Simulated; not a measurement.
Problem. These are the eigenvalues of the occupied orbitals of an atom or ion with whole-number occupations (eV). All-electron calculation, scalar-relativistic Kohn-Sham, PBEsol, spin-polarised, spherical densities, finite nucleus; Fermi nuclear charge, rms radius of each element as measured or else 0.836 A^(1/3) + 0.57 fm. Program: a radial shooting solver on a logarithmic mesh with Libxc functionals.

1s down: -182882.0
1s up: -182882.0
2s up: -36907.69
2s down: -36907.61
2p up: -28105.70
2p down: -28105.62
3s up: -9850.836
3s down: -9850.555
3p up: -7495.906
3p down: -7495.597
3d up: -6007.408
3d down: -6007.127
4s up: -2792.517
4s down: -2792.283
4p up: -2029.742
4p down: -2029.540
4d up: -1463.199
4d down: -1462.967
4f up: -929.0727
4f down: -928.7612
5s up: -720.6721
5s down: -719.8703
5p up: -467.7597
5p down: -466.8336
5d up: -262.9925
5d down: -262.0193
6s up: -135.2738
6s down: -134.1773
5f up: -74.8056
5f down: -73.7680
6p up: -68.0926
6p down: -66.8217
6d up: -18.0974
7s up: -17.8951
7s down: -17.0434
6d down: -16.8684

Which element is it, and in what charge state? The configuration may be excited. Open shells, if any, are filled with parallel spins first.

Solution. Z = 110, darmstadtium, charge +1: Ds+ in [Rn] 5f13 6d8 7s2. The list shows which subshells hold electrons but not how many an open one holds; the 1s level, -6720.8 hartree, gives Z - s = 115.9 by -(Z - s)^2/2, which with screening and relativity narrows Z to a few neighbours, and the depths of the outer levels then fix element, charge and occupations together.

Time and hardware: the run behind this took 0.51 s of wall time on one thread (processor not recorded).
